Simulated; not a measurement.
Correlation energies from several functionals, in hartree. Species: O4+ [He] 2s2; He [He]. All-electron calculation, non-relativistic Kohn-Sham, LDA (Slater exchange, Perdew-Wang correlation), spin-polarised, spherical densities, point nucleus. Program: a radial shooting solver on a logarithmic mesh with Libxc functionals. Every spin shell is full or empty, so the densities are truly spherical. Functionals are evaluated on that one density, not self-consistently.

[
 {"functional": "PW92", "O4+": "-0.30734", "He": "-0.11108"},
 {"functional": "VWN5", "O4+": "-0.30876", "He": "-0.11146"},
 {"functional": "PZ", "O4+": "-0.30678", "He": "-0.11091"},
 {"functional": "Wigner", "O4+": "-0.20645", "He": "-0.095367"},
 {"functional": "PBE", "O4+": "-0.10068", "He": "-0.041053"},
 {"functional": "PW91", "O4+": "-0.11674", "He": "-0.044893"},
 {"functional": "AM05", "O4+": "-0.26965", "He": "-0.096619"},
 {"functional": "TPSS", "O4+": "-0.10258", "He": "-0.042303"},
 {"functional": "revTPSS", "O4+": "-0.10718", "He": "-0.045428"},
 {"functional": "SCAN", "O4+": "-0.10279", "He": "-0.037642"},
 {"functional": "r2SCAN", "O4+": "-0.10313", "He": "-0.037642"}
]

Time and hardware: of two timed runs behind this, the shorter took 0.11 s of wall time and the longer 0.12 s, on one thread (processor not recorded).
